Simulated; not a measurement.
The numbers below are computed, except where a source is named.
All-electron atom: Ne I in [Ne] (the NIST ground configuration). Code: a radial shooting solver on a logarithmic mesh with Libxc functionals. Model: non-relativistic Kohn-Sham, PBE, spin-polarised, spherical densities, point nucleus.

Normalised radial functions P(r) = r R(r), r in bohr:

r	2s
0.005027	0.0690
0.006923	0.0932
0.009457	0.1241
0.01302	0.1648
0.01779	0.2144
0.0245	0.2752
0.03347	0.3419
0.0461	0.4103
0.06298	0.4630
0.08673	0.4782
0.1185	0.4229
0.1632	0.2589
0.2229	-0.0227
0.307	-0.4087
0.4194	-0.7905
0.5775	-1.0464
0.789	-1.0558
1.087	-0.8307
1.484	-0.5099
2.044	-0.2290
2.793	-0.0732
3.846	-0.0139

2s: eigenvalue -36.278 eV, 1 radial node at r = 0.218 bohr, <r> = 0.899 bohr, 90 % of the charge inside 1.45 bohr.

Time and hardware: the run behind this needed 0.17 s on one thread (processor not recorded).
